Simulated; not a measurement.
Geometry (Å), basis def2-TZVPD:
```xyz
9

C     -1.75773    -0.10134     0.05558
C     -0.74252    -1.22251     0.05791
C      0.56678    -0.84965     0.00783
C      1.06009     0.49517    -0.04619
N      1.44094     1.59275    -0.08963
H     -1.37583     0.93737     0.01383
H     -2.44356    -0.23660    -0.79067
H     -2.39151    -0.18586     0.94777
H      1.36470    -1.59415     0.00567
```

Output of a run of the program:

```
WARN dft: RAYON_NUM_THREADS=4 ignored (pool sized by the plan → 4); use --threads N
Functional definition: PBE0
integrals: 0.11 GiB planned
1079 factors; their error is unknown
mean field: 1.19 GiB planned
mean field evaluation 1: about -5691.8392 eV, gradient 4.5e1 eV
mean field evaluation 2: about -5686.9590 eV, gradient 6.3e1 eV
mean field evaluation 4: about -5696.5506 eV, gradient 3.9e0 eV
mean field evaluation 8: about -5696.5806 eV, gradient 1.4e-1 eV
mean field evaluation 16: about -5696.5807 eV, gradient 4.3e-4 eV
mean field -5696.58070334 eV, -209.3454795667 hartree, gradient 3.6e-5 eV, S^2 0.000000; 0 other end points of the search recorded, 0 dependent functions left out
the calculation of the forces begins
reference -5696.58073995 eV, -209.3454809119 hartree; 18, 18 occupied and 203, 203 virtual orbitals, 1079 factors
Total energy: -5696.58073995 eV, -209.3454809119 hartree
Atom 0 at    -1.757731    -0.101343     0.055585 Å, force     0.119578    -0.120939    -0.000050 eV/Å
Atom 1 at    -0.742522    -1.222515     0.057913 Å, force    -0.015208     0.233743    -0.006367 eV/Å
Atom 2 at     0.566775    -0.849648     0.007830 Å, force    -0.041107     0.037596     0.000133 eV/Å
Atom 3 at     1.060087     0.495173    -0.046192 Å, force    -0.086870    -0.018274     0.003134 eV/Å
Atom 4 at     1.440936     1.592749    -0.089630 Å, force    -0.007651    -0.075744     0.002440 eV/Å
Atom 5 at    -1.375832     0.937372     0.013833 Å, force     0.042046    -0.002188    -0.001195 eV/Å
Atom 6 at    -2.443562    -0.236601    -0.790672 Å, force    -0.011952    -0.019821    -0.002537 eV/Å
Atom 7 at    -2.391513    -0.185860     0.947765 Å, force    -0.011745    -0.019619     0.004398 eV/Å
Atom 8 at     1.364698    -1.594151     0.005670 Å, force     0.012908    -0.014754     0.000044 eV/Å
Dipole moment:    -0.063997     0.218368    -0.004457 e Å
```

Task: Write an input that produces this run.

Result: One answer among several that fit: 
Input:
```yaml
crystal:
  periodic: [false, false, false]
  atoms:
    - {symbol: C, position_ang: [-1.75773085, -0.10134345, 0.05558461]}
    - {symbol: C, position_ang: [-0.74252211, -1.22251470, 0.05791304]}
    - {symbol: C, position_ang: [0.56677545, -0.84964834, 0.00782957]}
    - {symbol: C, position_ang: [1.06008694, 0.49517278, -0.04619186]}
    - {symbol: N, position_ang: [1.44093606, 1.59274886, -0.08962976]}
    - {symbol: H, position_ang: [-1.37583168, 0.93737169, 0.01383326]}
    - {symbol: H, position_ang: [-2.44356205, -0.23660060, -0.79067201]}
    - {symbol: H, position_ang: [-2.39151303, -0.18586039, 0.94776521]}
    - {symbol: H, position_ang: [1.36469773, -1.59415053, 0.00566966]}
basis:
  gaussian:
    orbitals: def2-TZVPD
hamiltonian:
  xc: {name: PBE0}
total_charge: -1
output: {forces: true}
```
